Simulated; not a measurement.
All-electron atom: Md VII in [Rn] 5f9.

Calculated with a radial shooting solver on a logarithmic mesh with Libxc functionals: non-relativistic Kohn-Sham, TPSS, spin-polarised, spherical densities, point nucleus; open shells are filled with parallel spins first (spin-orbit coupling, left out, can overturn this in heavy ions); meta-GGA in the generalised Kohn-Sham scheme; relativity is left out, which matters for an element this heavy.

Energy parts (eV):
total: -871457.04
kinetic: 871302.66
electron-nucleus: -2059725.54
Hartree: 330675.73
exchange-correlation: -13709.89

Orbitals (lengths in bohr, moments of r in powers of bohr; r(max) is where P^2 peaks; r(90%) holds 90 % of the orbital's charge):
[
 {"orbital": "1s down", "occ.": "1", "eigenvalue (eV)": "-122093.1", "r(max)": "0.009937", "<r>": "0.01496", "r(90%)": "0.0266"},
 {"orbital": "1s up", "occ.": "1", "eigenvalue (eV)": "-122093.1", "r(max)": "0.009937", "<r>": "0.01496", "r(90%)": "0.0266"},
 {"orbital": "2s up", "occ.": "1", "eigenvalue (eV)": "-21648.95", "r(max)": "0.05361", "<r>": "0.06239", "r(90%)": "0.0955"},
 {"orbital": "2s down", "occ.": "1", "eigenvalue (eV)": "-21648.90", "r(max)": "0.05361", "<r>": "0.06239", "r(90%)": "0.0955"},
 {"orbital": "2p up", "occ.": "3", "eigenvalue (eV)": "-21009.88", "r(max)": "0.04146", "<r>": "0.05256", "r(90%)": "0.0847"},
 {"orbital": "2p down", "occ.": "3", "eigenvalue (eV)": "-21009.84", "r(max)": "0.04146", "<r>": "0.05256", "r(90%)": "0.0847"},
 {"orbital": "3s up", "occ.": "1", "eigenvalue (eV)": "-5689.639", "r(max)": "0.1440", "<r>": "0.1542", "r(90%)": "0.224"},
 {"orbital": "3s down", "occ.": "1", "eigenvalue (eV)": "-5688.428", "r(max)": "0.1440", "<r>": "0.1542", "r(90%)": "0.224"},
 {"orbital": "3p up", "occ.": "3", "eigenvalue (eV)": "-5371.360", "r(max)": "0.1347", "<r>": "0.1459", "r(90%)": "0.217"},
 {"orbital": "3p down", "occ.": "3", "eigenvalue (eV)": "-5370.254", "r(max)": "0.1347", "<r>": "0.1459", "r(90%)": "0.217"},
 {"orbital": "3d up", "occ.": "5", "eigenvalue (eV)": "-4778.676", "r(max)": "0.1046", "<r>": "0.1260", "r(90%)": "0.194"},
 {"orbital": "3d down", "occ.": "5", "eigenvalue (eV)": "-4777.860", "r(max)": "0.1046", "<r>": "0.1259", "r(90%)": "0.194"},
 {"orbital": "4s up", "occ.": "1", "eigenvalue (eV)": "-1569.932", "r(max)": "0.3102", "<r>": "0.3234", "r(90%)": "0.459"},
 {"orbital": "4s down", "occ.": "1", "eigenvalue (eV)": "-1569.638", "r(max)": "0.3102", "<r>": "0.3233", "r(90%)": "0.459"},
 {"orbital": "4p up", "occ.": "3", "eigenvalue (eV)": "-1417.934", "r(max)": "0.3061", "<r>": "0.3213", "r(90%)": "0.461"},
 {"orbital": "4p down", "occ.": "3", "eigenvalue (eV)": "-1417.572", "r(max)": "0.3061", "<r>": "0.3213", "r(90%)": "0.461"},
 {"orbital": "4d up", "occ.": "5", "eigenvalue (eV)": "-1134.003", "r(max)": "0.2924", "<r>": "0.3144", "r(90%)": "0.462"},
 {"orbital": "4d down", "occ.": "5", "eigenvalue (eV)": "-1133.467", "r(max)": "0.2925", "<r>": "0.3143", "r(90%)": "0.462"},
 {"orbital": "4f up", "occ.": "7", "eigenvalue (eV)": "-737.5264", "r(max)": "0.2436", "<r>": "0.2952", "r(90%)": "0.450"},
 {"orbital": "4f down", "occ.": "7", "eigenvalue (eV)": "-736.5503", "r(max)": "0.2437", "<r>": "0.2951", "r(90%)": "0.450"},
 {"orbital": "5s up", "occ.": "1", "eigenvalue (eV)": "-413.9950", "r(max)": "0.6220", "<r>": "0.6492", "r(90%)": "0.911"},
 {"orbital": "5s down", "occ.": "1", "eigenvalue (eV)": "-410.3924", "r(max)": "0.6211", "<r>": "0.6483", "r(90%)": "0.910"},
 {"orbital": "5p up", "occ.": "3", "eigenvalue (eV)": "-351.3313", "r(max)": "0.6359", "<r>": "0.6701", "r(90%)": "0.948"},
 {"orbital": "5p down", "occ.": "3", "eigenvalue (eV)": "-347.5763", "r(max)": "0.6348", "<r>": "0.6692", "r(90%)": "0.947"},
 {"orbital": "5d up", "occ.": "5", "eigenvalue (eV)": "-239.5428", "r(max)": "0.6679", "<r>": "0.7233", "r(90%)": "1.04"},
 {"orbital": "5d down", "occ.": "5", "eigenvalue (eV)": "-235.5378", "r(max)": "0.6662", "<r>": "0.7227", "r(90%)": "1.04"},
 {"orbital": "6s up", "occ.": "1", "eigenvalue (eV)": "-116.4357", "r(max)": "1.280", "<r>": "1.365", "r(90%)": "1.91"},
 {"orbital": "6s down", "occ.": "1", "eigenvalue (eV)": "-114.4932", "r(max)": "1.289", "<r>": "1.379", "r(90%)": "1.93"},
 {"orbital": "5f up", "occ.": "7", "eigenvalue (eV)": "-103.7650", "r(max)": "0.7513", "<r>": "0.8909", "r(90%)": "1.35"},
 {"orbital": "5f down", "occ.": "2", "eigenvalue (eV)": "-99.8154", "r(max)": "0.7502", "<r>": "0.8982", "r(90%)": "1.37"},
 {"orbital": "6p up", "occ.": "3", "eigenvalue (eV)": "-96.3866", "r(max)": "1.368", "<r>": "1.476", "r(90%)": "2.08"},
 {"orbital": "6p down", "occ.": "3", "eigenvalue (eV)": "-94.8256", "r(max)": "1.378", "<r>": "1.491", "r(90%)": "2.10"}
]

The highest occupied level is 6p down at -94.826 eV. Summed over all electrons, <r^2> = 40.96 bohr^2, which gives a Langevin (diamagnetic) susceptibility term of -32.4 x 10^-6 cm^3/mol. For comparison, the ionisation energy in NIST's Atomic Spectra Database is 96 eV (theoretical). In exact Kohn-Sham theory the highest level is minus the ionisation energy, but local and semilocal functionals leave it too shallow, through self-interaction and a potential that decays too fast; potentials with the right tail come closer. The electron density at the nucleus is 7.462e+05 e/bohr^3. Spin moment in Bohr magnetons: 5.

Time and hardware: the run behind this took 0.27 s on one thread (processor not recorded).
